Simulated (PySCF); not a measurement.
Cartesian coordinates in Å; atom numbers follow the order of the lines, from 1:
```xyz
16

C     3.172   -0.346    0.442
C     2.024   -0.255    0.067
C     0.638   -0.135   -0.368
C    -0.270   -1.229    0.227
N    -1.630   -0.831   -0.070
Si   -1.847    0.889   -0.178
C     0.007    1.237   -0.037
H     4.192   -0.421    0.769
H     0.612   -0.263   -1.465
H    -0.061   -1.316    1.313
H    -0.023   -2.204   -0.227
H    -2.349   -1.519    0.110
H    -2.483    1.330   -1.461
H    -2.640    1.514    0.932
H     0.244    1.514    1.004
H     0.397    2.033   -0.686
```

Geometry: PBE0-D3(BJ)/def2-SVP; GIAO absolute shieldings from PySCF 2.14, gas phase, non-relativistic, averaged over equivalent atoms.

At KT3/pcSseg-1 (171 basis functions, 50 s wall time on 1 thread of an Arm Neoverse N1, shared host):
```
atoms  σ (ppm)
   C2    103.3
   C1    118.4
   C4    127.1
   C3    148.7
   C7    164.4
   N5    235.2
  Si6    391.1
  H14    26.44
  H13    26.50
  H11    27.99
  H10    28.40
   H9    28.59
   H8    29.33
  H16    29.98
  H15    30.28
  H12    31.36
```

**Question.** What do these become at PBE0/pcSseg-1?

**Answer.** 
| atoms | σ at PBE0/pcSseg-1 | change |
| --- | --- | --- |
| C2 | 94.9 | -8.4 |
| C1 | 109.0 | -9.4 |
| C4 | 130.4 | +3.3 |
| C3 | 152.8 | +4.1 |
| C7 | 167.4 | +3.0 |
| N5 | 243.2 | +8.0 |
| Si6 | 373.4 | -17.7 |
| H14 | 26.37 | -0.07 |
| H13 | 26.42 | -0.08 |
| H11 | 28.01 | +0.02 |
| H10 | 28.47 | +0.07 |
| H9 | 28.69 | +0.10 |
| H8 | 29.29 | -0.04 |
| H16 | 29.97 | -0.01 |
| H15 | 30.24 | -0.04 |
| H12 | 31.41 | +0.05 |

The largest change is at Si6 (silicon bonded to C, N, 2 H, in a 5-membered ring). Cost: 171 basis functions, 43 s wall time on 1 thread of an Arm Neoverse N1, shared host. The order of the carbon signals is the same at both levels.
